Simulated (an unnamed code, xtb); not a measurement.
One start relaxed at several levels (xtb for GFN2-xTB, else the unnamed code in def2-TZVP; correlated levels with the program's default frozen cores; the unnamed code runs restricted): Ga2H6, start arrangement: direct bond, ends eclipsed.

```xyz
8

Ga    -0.3770    -0.7992    -0.8412
Ga     0.3770     0.7992     0.8412
H     -0.6146    -0.0843    -2.1728
H     -1.6831    -1.4563    -0.3904
H      0.6816    -1.8853    -1.0427
H      0.4628     2.1996     0.2312
H     -0.6057     0.8276     2.0136
H      1.7590     0.3986     1.3613
```
Charge 0, spin multiplicity 1.

MP2 started from a stationary point reached with PBE-D3(BJ)/def2-TZVP. The start has about D3h symmetry, which a relaxation tends to keep; saddle points are then followed down their imaginary modes, and whether a run stops on one can hang on numerical noise. Bonds are judged by distance (1.2 times the sum of covalent radii, 1.32 for bridging hydrogen, 1.5 where pieces are held stiffly; atoms across a flat four-ring of two O, N, S or halogen bridges, and doubly bridged s-block atoms, are not joined).

| level | first stationary point | lowering from it (kcal/mol) | final structure | point group | Ga–H bonds (Å) | lowest mode (cm⁻¹) | rough cost (core-s, shared machine) |
|---|---|---|---|---|---|---|---|
| GFN2-xTB | saddle of order 3, 204i, 204i, 118i cm⁻¹ | 5.1 | network as at the start; three-dimensional, 7 bonds (2 Ga with 4 neighbours) | C2 | 1.560 to 1.644 | 130 | - |
| PBE-D3(BJ) | no bound minimum reached, the pieces drift apart (imaginary modes left, in cm⁻¹: 40i, 34i, 30i, 20i, 12i; the symmetry of the start may hold them in an orientation that does not bind) | 0.0 | separated GaH3 + GaH3 (closest contact H···H 8.4 Å), [GaH3].[GaH3] | D3h | 1.577 | - | 70 |
| MP2 | no bound minimum reached, the pieces drift apart | 0.0 | separated GaH3 + GaH3 (closest contact H···H 10.5 Å), [GaH3].[GaH3] | D3h | 1.557 | - | 200 (from a pre-relaxed start) |

PBE-D3(BJ): Another start of this set ends 30.9 kcal/mol lower at this level (three-dimensional, 9 bonds (2 Ga with 5 neighbours, 2 H with 2 neighbours); D2h).
PBE-D3(BJ), MP2: Distances between the pieces and their soft modes are only loosely converged.
MP2: Another start of this set ends 30.0 kcal/mol lower at this level (three-dimensional, 9 bonds (2 Ga with 5 neighbours, 2 H with 2 neighbours); D2h).
